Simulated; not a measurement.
## Which is lower?

The two ends of one reaction step of CH8OSSi, singlet (PBE0-D4/def2-TZVP).

A:

Si1  (-1.088, 0.971, 1.114)
O2  (-0.138, 0.039, 0.143)
C3  (-0.670, -0.992, -0.665)
H4  (-2.095, 1.712, 0.306)
H5  (-0.174, 1.913, 1.799)
H6  (-1.812, 0.127, 2.103)
H7  (1.970, -0.052, -0.113)
S8  (3.201, -0.411, -0.525)
H9  (-1.367, -0.592, -1.410)
H10  (0.159, -1.476, -1.184)
H11  (-1.191, -1.742, -0.060)
H12  (3.205, 0.502, -1.507)
(Å)

B:

```
atom    x (Å)    y (Å)    z (Å)
 Si1   0.3861   1.3276   1.3920
  O2  -0.7815  -0.2391  -1.3303
  C3  -1.0371  -1.5950  -1.0532
  H4  -0.3601   2.2399   0.4964
  H5   0.8891   2.0877   2.5644
  H6  -0.4547   0.1983   1.8483
  H7   0.1665  -0.0874  -1.2376
  S8   2.0299   0.4023   0.3548
  H9  -2.1160  -1.7423  -1.1163
 H10  -0.5575  -2.2650  -1.7774
 H11  -0.7125  -1.8842  -0.0450
 H12   2.5478   1.5572  -0.0964
```

Computed with an electronic-structure code (basis: def2-TZVPP); correlated methods freeze the cores. B3LYP uses VWN-RPA correlation.

(1) Which structure is lower at CCSD(T), and by how much? (To be estimated.)

No T1 diagnostic of these runs exceeds 0.011.

Answers

(1) By the calculation: A, by 32.2 kJ/mol (electronic energy, against the other). By their contacts, A is a complex of CH₆OSi ([CH3][O][SiH3]) + H₂S and B is a complex of SiH₄S ([SiH3][SH]) + CH₄O ([CH3][OH]).

All methods give the same order:

```
      method  E(B) − E(A) (kJ/mol)
       SPW92                  19.9
      PBE-D4                  15.9
     BLYP-D4                  30.1
   r2SCAN-D4                  25.1
      B97M-V                  29.6
     PBE0-D4                  18.7
    B3LYP-D4                  31.6
  r2SCAN0-D4                  25.7
    BHLYP-D4                  35.5
CAM-B3LYP-D4                  37.0
     wB97X-V                  28.9
     wB97M-V                  28.3
      B2PLYP                  34.7
    PBE-QIDH                  25.7
  RPA on PBE                  35.3
          HF                  45.3
         MP2                  31.8
        CCSD                  34.6
     CCSD(T)                  32.2
```

Labels in which every atom is bracketed show which atoms are joined, not bond orders.

For scale, one of the runs: CCSD(T)/def2-TZVPP, 258 basis functions, launched by `dft run in.yaml --threads 4 --pin off --events-out ev --progress --plain --max-ram 9574MiB`. Time: 2.7 min of wall clock on 4 CPU threads of an Intel Xeon; the host was shared. Peak host memory: 5.7 GiB.
